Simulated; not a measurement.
Kinetic energies: the exact non-interacting value of the Kohn-Sham orbitals and orbital-free approximations, as 100 (|E| - |E exact|)/|E exact|, negative where the magnitude is too small. Species: At2+ [Hg] 6p3; Be3+ 1s1; In+ [Kr] 4d10 5s2; Bi3+ [Hg]. Method: non-relativistic Kohn-Sham, PBE, spin-polarised, spherical densities, point nucleus; computed with a radial shooting solver on a logarithmic mesh with Libxc functionals. Every spin shell is full or empty, so the densities are truly spherical. Functionals are evaluated on that one density, not self-consistently.

| functional | At2+ | Be3+ | In+ | Bi3+ |
|---|---|---|---|---|
| exact (hartree) | 21265.0 | 7.97452 | 5739.59 | 20093.0 |
| Thomas-Fermi | -4.51 | -8.41 | -5.32 | -4.55 |
| TF + vW/9 | -0.66 | +2.70 | -0.67 | -0.67 |
| LC94 | +0.04 | +2.20 | +0.08 | +0.03 |
| APBEK | +0.06 | +2.05 | +0.13 | +0.05 |
| revAPBEK | +0.19 | +2.94 | +0.31 | +0.19 |
| Perdew 92 | -0.65 | +2.72 | -0.66 | -0.66 |
| Thakkar | -0.78 | +2.40 | -0.55 | -0.78 |
| DePristo-Kress | -0.19 | +2.82 | -0.08 | -0.19 |

Time and hardware: 4 timed runs behind this took 0.05 to 0.29 s of wall time each, on one thread (processor not recorded).
